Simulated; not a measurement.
The numbers below are computed, except where a source is named.
Q: Ionisation of the bohrium ion Bh2+, [Rn] 5f14 6d4 7s1, to [Rn] 5f14 6d4 as the strength of local exchange is varied. Code: a radial shooting solver on a logarithmic mesh with Libxc functionals. Model: scalar-relativistic Kohn-Sham, Slater X-alpha exchange (alpha = 2/3 is LDA exchange), no correlation, spin-unpolarised, spherical densities, finite nucleus; Fermi nuclear charge, rms radius 5.97 fm (estimated from 0.836 A^(1/3) + 0.57 fm).

alpha  E(Bh2+) (hartree)  exchange (hartree)  IE (eV)  -e of the level emptied (eV)  <r> of it (bohr)
0.667        -41447.8841           -593.8594   26.097                   21.958 (7s)             2.589
0.734        -41508.2643           -654.4966   26.781                   22.624 (7s)             2.561
0.746        -41519.0883           -665.3759   26.904                   22.745 (7s)             2.557
0.8          -41567.8323           -714.4041   27.464                   23.291 (7s)             2.534
0.927        -41682.7040           -830.1698   28.800                   24.602 (7s)             2.484
0.939        -41693.5749           -841.1415   28.928                   24.727 (7s)             2.479
x            -41364.2238           -509.9885   25.161                   21.049 (7s)             2.629

Which alpha was used in the last row?

A: alpha = 0.574. NIST Atomic Spectra Database: 26.7 +/- 0.5 eV (semi-empirical). The Delta-SCF value meets it near alpha = 0.73. Spin polarisation and multiplet splitting are left out, so open shells lie too high by an amount that depends on their filling. Spin-orbit splitting is averaged out at the scalar-relativistic level.

Beside tabulated values, note that spin-unpolarised runs miss the spin-polarisation part of the exchange energy of open shells, and scalar-relativistic runs lack spin-orbit coupling.

Time and hardware: 14 timed runs behind this took 0.22 to 0.25 s of wall time each (median 0.23 s), on one thread (processor not recorded).
